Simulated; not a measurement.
```yaml
crystal:
  periodic: [false, false, false]
  atoms:
    - {symbol: Cu, position_ang: [0.000902, 0.013759, -1.919902]}
    - {symbol: N, position_ang: [-0.001131, 0.002978, -0.055739]}
    - {symbol: C, position_ang: [-0.050765, -1.162353, 0.631099]}
    - {symbol: C, position_ang: [-0.052894, -1.210061, 2.021165]}
    - {symbol: C, position_ang: [-0.002129, -0.014627, 2.743226]}
    - {symbol: C, position_ang: [0.049062, 1.189786, 2.036262]}
    - {symbol: C, position_ang: [0.047911, 1.159587, 0.645687]}
    - {symbol: H, position_ang: [-0.089540, -2.075964, 0.031170]}
    - {symbol: H, position_ang: [-0.094045, -2.178313, 2.525503]}
    - {symbol: H, position_ang: [-0.002420, -0.021497, 3.836500]}
    - {symbol: H, position_ang: [0.089854, 2.151600, 2.552802]}
    - {symbol: H, position_ang: [0.087134, 2.080689, 0.057348]}
    - {symbol: N, position_ang: [0.003377, 0.021142, -3.705026]}
    - {symbol: C, position_ang: [0.005732, 0.021479, -4.899512]}
    - {symbol: S, position_ang: [0.008943, 0.021775, -6.500554]}
basis:
  gaussian: {orbitals: def2-TZVPD}
total_charge: -1
magnetization: {spin_polarized: true, initial_magnetization: 1}
hamiltonian: {xc: pbe0, dispersion: d4}
scf: {omitted_lower_state_checks: [starts]}
output: {orbitals: {seedname: orbitals}}
```

```sh
$ dft run in.yaml --threads 4 --pin off --events-out ev --progress --plain --max-ram 4787MiB
```

Problem. Does this run fit into the memory that it is given?

Solution. No. It has 435 basis functions, and the program plans for 6 GiB where 5 GiB are given.

Cost: the PBE0-D4/def2-TZVPD single point behind this (15 atoms in its input) lasted 9 s of wall time on 4 threads of Arm Neoverse V1. The host was shared with other jobs. The program was a development build.
